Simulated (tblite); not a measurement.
Compound: C₅H₈NO (doublet state).
Numbering: `[CH2:1]/[CH:2]=[CH:3]\[NH:4][C:5]([CH3:6])=[O:7]` (hydrogens: H8, H9 on C1; H10 on C2; H11 on C3; H12 on N4; H13, H14, H15 on C6)

The geometry is computed with GFN2-xTB (gas phase). This method treats the open shell by occupation alone, without spin polarisation.

(1) Give the optimised bond lengths and angles.

Answers

(1) 
```json
{"bond": "C1–C2", "length (Å)": "1.363"}
{"bond": "C2=C3", "length (Å)": "1.390"}
{"bond": "C3–N4", "length (Å)": "1.367"}
{"bond": "N4–C5", "length (Å)": "1.374"}
{"bond": "C5–C6", "length (Å)": "1.511"}
{"bond": "C5=O7", "length (Å)": "1.212"}
{"bond": "C1–H8", "length (Å)": "1.074"}
{"bond": "C1–H9", "length (Å)": "1.077"}
{"bond": "C2–H10", "length (Å)": "1.081"}
{"bond": "C3–H11", "length (Å)": "1.077"}
{"bond": "N4–H12", "length (Å)": "1.011"}
{"bond": "C6–H13, C6–H14, C6–H15", "length (Å)": "1.088"}
```

Bonds in one row agree within 0.01 Å and their mean is given. A selection of angles:
```json
{"angle": "C2–C1–H8", "degrees": "120.9"}
{"angle": "C2–C1–H9", "degrees": "123.0"}
{"angle": "H8–C1–H9", "degrees": "116.1"}
{"angle": "C1–C2–C3", "degrees": "126.9"}
{"angle": "C1–C2–H10", "degrees": "117.8"}
{"angle": "C3–C2–H10", "degrees": "115.2"}
{"angle": "C2–C3–N4", "degrees": "123.8"}
{"angle": "C2–C3–H11", "degrees": "121.9"}
{"angle": "N4–C3–H11", "degrees": "114.3"}
{"angle": "C3–N4–C5", "degrees": "124.3"}
{"angle": "C3–N4–H12", "degrees": "117.0"}
{"angle": "C5–N4–H12", "degrees": "118.7"}
{"angle": "N4–C5–C6", "degrees": "112.9"}
{"angle": "N4–C5–O7", "degrees": "122.4"}
{"angle": "C6–C5–O7", "degrees": "124.7"}
{"angle": "C5–C6–H13", "degrees": "109.2"}
{"angle": "H13–C6–H14", "degrees": "109.1"}
```

Torsions: C1–C2–C3–N4 0° (synperiplanar); C2–C3–N4–C5 180° (antiperiplanar); C3–N4–C5–C6 180° (antiperiplanar).

C3 (carbon bonded to C, N and H) is planar (angles 123.8°, 121.9° and 114.3°, sum 360.0°, 0.00 Å off the plane of its three neighbours). C2 (carbon bonded to 2 C and H) is planar (angles 126.9°, 117.8° and 115.2°, sum 360.0°, 0.00 Å off the plane of its three neighbours). C1 (carbon bonded to C and 2 H) is planar (angles 123.0°, 120.9° and 116.1°, sum 360.0°, 0.00 Å off the plane of its three neighbours). Of the pairs four or more bonds apart, H9···H12 is among the closest relative to their van der Waals radii: 2.11 Å, 88 % of the sum of Bondi's values. The 3 C–C bonds span 1.363 Å (C1–C2, drawn single in a drawing that doesn't fit all lengths) to 1.511 Å (C5–C6, drawn single in a drawing that doesn't fit all lengths), a spread of 0.148 Å. C5 (carbon bonded to C, N and O) is planar (angles 124.7°, 122.4° and 112.9°, sum 360.0°, 0.00 Å off the plane of its three neighbours). The 7 heavy atoms lie in one plane (0.004 Å rms).

Point group: Cs (tolerance 0.08 Å). Its GFN2-xTB frequencies are all real (lowest 77 cm⁻¹). Torsions: H–C1–C2–C3 180° and 0°, C2–C3–N4–C5 180°, C3–N4–C5–C6 180°. 3 starts were optimised and ended at 0.00, 0.00 and 0.02 kcal/mol (GFN2-xTB); the lowest of these is shown.

One conformer stands for the species.

Wall-clock times with 15 atoms in the input: GFN2-xTB harmonic vibrations run, 0.53 s; GFN2-xTB geometry optimisation, 1 s. They ran on one thread of Arm Neoverse N1. This isn't a like-for-like benchmark. The hosts were shared, so the times are rough.
